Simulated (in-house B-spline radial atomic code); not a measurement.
Ionisation energies along the 15-electron series, configuration [Ne] 3s2 3p3, as differences of self-consistent energies. Dirac energy differences include first-order Breit, QED and recoil terms. NIST's values go from ground level to ground level; the uncertainty of those that are theory runs from under 0.1 % in few-electron ions to several per cent in heavy many-electron ones. Computed with a B-spline radial code for spherical atoms: Dirac-Hartree-Fock, average of the configuration, finite nuclei.

For ions that NIST doesn't list, the configuration is carried over from the isoelectronic series.

```
   ion  configuration after  ionisation energy (eV)  IE/(q+1)² (eV)  Breit and QED recoil part (eV)  tabulated value (eV)  computed minus tabulated (eV)
 Bh92+         [Ne] 3s2 3p2                 15285.8          1.7673                          -31.93                 14500                            786
 Hs93+         [Ne] 3s2 3p2                 15643.6          1.7704                         -33.183                 14800                            844
 Mt94+         [Ne] 3s2 3p2                 16007.2          1.7737                          -34.48                 15100                            907
 Ds95+         [Ne] 3s2 3p2                 16377.0           1.777                         -35.824                 15500                            877
 Rg96+         [Ne] 3s2 3p2                 16753.0          1.7805                         -37.216                     -                              -
 Cn97+         [Ne] 3s2 3p2                 17135.4          1.7842                         -38.655                     -                              -
 Fl99+         [Ne] 3s2 3p2                 17920.0           1.792                         -41.681                     -                              -
Mc100+         [Ne] 3s2 3p2                 18322.7          1.7962                          -43.27                     -                              -
Lv101+         [Ne] 3s2 3p2                 18732.5          1.8005                          -44.91                     -                              -
Ts102+         [Ne] 3s2 3p2                 19149.7           1.805                         -46.603                     -                              -
Og103+         [Ne] 3s2 3p2                 19574.5          1.8098                         -48.348                     -                              -
```

Where a p, d or f electron is removed, the computed value is a mean over both j, so it misses the tabulated one by a part of the spin-orbit splitting; averaging over terms and missing correlation add to the gap, relatively most at low charge.

Time and hardware: 22 timed runs behind this took 0.3 to 0.83 s of wall time each (median 0.42 s), on one thread (processor not recorded).
